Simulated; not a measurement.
Reaction (formal exchange of groups at a B–S bond): `OBSCO` + `[CH3][AlH][Cl]` → `[CH3][Al]([Cl])[BH]O` + `OCS`

Gas-phase electronic energies from the program, PBE0-D4/def2-TZVP geometries. CCSD(T)/CBS is the MP2 limit (def2-TZVPP, def2-QZVPP) plus CCSD(T) − MP2 in def2-TZVPP, frozen cores. Functionals use def2-TZVPP. Each species was taken in one conformer, which may not be the lowest.

`OBSCO`:

```xyz
10

O     1.452   -0.073   -1.038
B     1.539    0.052    0.307
S     0.089   -0.153    1.349
C    -1.251   -0.382    0.126
O    -1.753    0.809   -0.393
H     2.294    0.045   -1.482
H     2.577    0.277    0.863
H    -0.860   -0.957   -0.711
H    -2.016   -0.968    0.646
H    -2.070    1.352    0.334
```

`[CH3][AlH][Cl]`:

```xyz
7

C    -0.145   -0.843   -0.387
Al    0.117    0.955    0.288
Cl    0.760    1.229    2.273
H    -1.176   -0.979   -0.727
H     0.071   -1.607    0.362
H     0.495   -1.026   -1.256
H    -0.121    2.270   -0.552
```

`[CH3][Al]([Cl])[BH]O`:

Cartesian coordinates in Å:
```
C -0.449 0.823 1.748
Al -0.113 0.697 -0.166
Cl -0.557 2.448 -1.281
B 0.685 -0.932 -1.310
O -0.110 -2.005 -1.544
H -1.487 1.115 1.937
H -0.257 -0.114 2.275
H 0.180 1.600 2.196
H 1.802 -0.946 -1.774
H 0.306 -2.687 -2.081
```

`OCS`:

Cartesian coordinates in Å:
```
O -0.314 0.730 0.956
C 0.158 0.207 -0.260
S -0.901 -1.126 -0.825
H 0.300 1.413 1.246
H 0.124 0.946 -1.070
H 1.185 -0.162 -0.171
H -0.551 -2.008 0.124
```

```tsv
level	ΔE (kJ/mol)
PBE-D4	121.2
PBE0-D4	122.0
MP2/CBS(def2)	130.7
CCSD/CBS(def2)	118.6
```

**Question.** What does CCSD(T)/CBS give? (An estimate is asked.)

**Answer.** The program gave: +121.0 kJ/mol. The listed levels differ from it by 0.2, 1.0, 9.7, -2.4 kJ/mol.

Largest T1 diagnostic among the species: 0.013.

The D4 term adds +3.7 kJ/mol with B3LYP and +1.8 kJ/mol with PBE0; it sums over pairs of atoms, weighted by their polarisabilities, and B3LYP, whose exchange is more repulsive, gets the larger term.

B3LYP here is the variant with VWN-RPA as its local correlation; programs differ in this.

CCSD(T)/CBS has its own doubt, a few kJ/mol and more with outer-core shells, so smaller differences from it don't rank the levels.

Wall times of runs on species here (7 to 10 atoms): PBE-D4/def2-TZVPP single point (4 runs), 1.1 to 2.2 s each on 2 to 4 threads; PBE0-D4/def2-TZVPP single point (4 runs), 1.2 to 2.7 s each on 2 to 4 threads; MP2/def2-QZVPP single point (4 runs), 7.5 to 17 s each on 2 to 4 threads; PBE0-D4/def2-TZVP relaxation (4 runs), 8 s to 3.3 min each on 2 to 4 threads; PBE0-D4/def2-TZVP vibrational analysis (2 runs), 35 to 58 s each on 2 threads; CCSD(T)/def2-TZVPP single point (4 runs), 12 to 96 s each on 2 to 4 threads. They ran on various Arm Neoverse and Intel Xeon processors (where recorded). Some hosts were shared, so the times are rough. The program was a development build.
